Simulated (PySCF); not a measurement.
## `C[C@H]1CN=C(C(F)F)C1=O`, C6H7F2NO

Molfile (atoms numbered from 1):
```
C6H7F2NO
     RDKit          3D

 17 17  0  0  0  0  0  0  0  0999 V2000
   -2.2044    0.5707   -0.3730 C   0  0  0  0  0  0  0  0  0  0  0  0
   -1.0334    0.2455    0.5525 C   0  0  1  0  0  0  0  0  0  0  0  0
   -0.6511   -1.2450    0.5985 C   0  0  0  0  0  0  0  0  0  0  0  0
    0.7280   -1.3613    0.2305 N   0  0  0  0  0  0  0  0  0  0  0  0
    1.2212   -0.2276   -0.0473 C   0  0  0  0  0  0  0  0  0  0  0  0
    2.6458    0.0058   -0.4620 C   0  0  0  0  0  0  0  0  0  0  0  0
    3.4655   -0.0443    0.6174 F   0  0  0  0  0  0  0  0  0  0  0  0
    3.0824   -0.9367   -1.3246 F   0  0  0  0  0  0  0  0  0  0  0  0
    0.2465    0.9052    0.0744 C   0  0  0  0  0  0  0  0  0  0  0  0
    0.4496    2.0621   -0.1794 O   0  0  0  0  0  0  0  0  0  0  0  0
   -3.1241    0.1390    0.0132 H   0  0  0  0  0  0  0  0  0  0  0  0
   -2.0210    0.1768   -1.3704 H   0  0  0  0  0  0  0  0  0  0  0  0
   -2.3250    1.6487   -0.4454 H   0  0  0  0  0  0  0  0  0  0  0  0
   -1.2532    0.6242    1.5550 H   0  0  0  0  0  0  0  0  0  0  0  0
   -1.2312   -1.8504   -0.1029 H   0  0  0  0  0  0  0  0  0  0  0  0
   -0.7673   -1.6962    1.5866 H   0  0  0  0  0  0  0  0  0  0  0  0
    2.7648    0.9955   -0.9330 H   0  0  0  0  0  0  0  0  0  0  0  0
  1  2  1  0
  2  3  1  0
  3  4  1  0
  4  5  2  0
  5  6  1  0
  6  7  1  0
  6  8  1  0
  5  9  1  0
  9 10  2  0
  9  2  1  0
  1 11  1  0
  1 12  1  0
  1 13  1  0
  2 14  1  1
  3 15  1  0
  3 16  1  0
  6 17  1  0
M  END
```

Method: PySCF, quadratic response wB97X-D/def2-SVPD first hyperpolarisability, Taylor convention, gas phase. Geometry: GFN2-xTB.

Task: Give the tensor of the second harmonic β(−2ω;ω,ω) at 1907 nm in the axes of these coordinates.

Result: In au, Taylor convention; rows are the first index (the induced dipole):
|  | xx | yy | zz | xy | xz | yz |
| --- | --- | --- | --- | --- | --- | --- |
| x | +9.6 | +32.7 | +22.0 | -35.4 | +24.8 | +7.8 |
| y | -36.1 | -28.3 | -1.2 | +32.8 | +7.9 | +3.3 |
| z | +24.9 | +3.4 | -0.3 | +7.7 | +21.8 | -1.3 |

Norm of βᵢ = ⅓ Σⱼ (βᵢⱼⱼ + βⱼᵢⱼ + βⱼⱼᵢ): 95.7 au, hyper-Rayleigh value 42.5 au.

Timing: the PySCF run behind this (17 atoms in its input) took 66 s of wall time on one thread of Arm Neoverse V2, with a peak memory of 1.1 GiB. The host was shared, so the time is rough.
